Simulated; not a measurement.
He, 2 electrons, occupied as [He]. All-electron calculation, non-relativistic Kohn-Sham, PBE, spin-polarised, spherical densities, point nucleus. Program: a radial shooting solver on a logarithmic mesh with Libxc functionals.

Radial electron density D(r) = 4 pi r^2 rho(r):

| r (bohr) | D(r) (e/bohr) |
|---|---|
| 0.02713 | 0.03055 |
| 0.03184 | 0.04129 |
| 0.03736 | 0.05560 |
| 0.04384 | 0.07460 |
| 0.05145 | 0.09964 |
| 0.06038 | 0.1324 |
| 0.07085 | 0.1748 |
| 0.08315 | 0.2292 |
| 0.09758 | 0.2979 |
| 0.1145 | 0.3835 |
| 0.1344 | 0.4881 |
| 0.1577 | 0.6130 |
| 0.1851 | 0.7581 |
| 0.2172 | 0.9210 |
| 0.2548 | 1.096 |
| 0.2991 | 1.274 |
| 0.3482 | 1.434 |
| 0.4086 | 1.576 |
| 0.4794 | 1.672 |
| 0.5626 | 1.706 |
| 0.6603 | 1.665 |
| 0.7748 | 1.546 |
| 0.9093 | 1.356 |
| 1.067 | 1.116 |
| 1.252 | 0.8553 |
| 1.469 | 0.6041 |
| 1.724 | 0.3893 |
| 2.024 | 0.2261 |
| 2.375 | 0.1165 |
| 2.787 | 0.05211 |
| 3.27 | 0.01973 |
| 3.838 | 0.006139 |

D(r) has 1 maximum, at r = 0.558 bohr.

The run behind this took 0.07 s on one thread (processor not recorded).
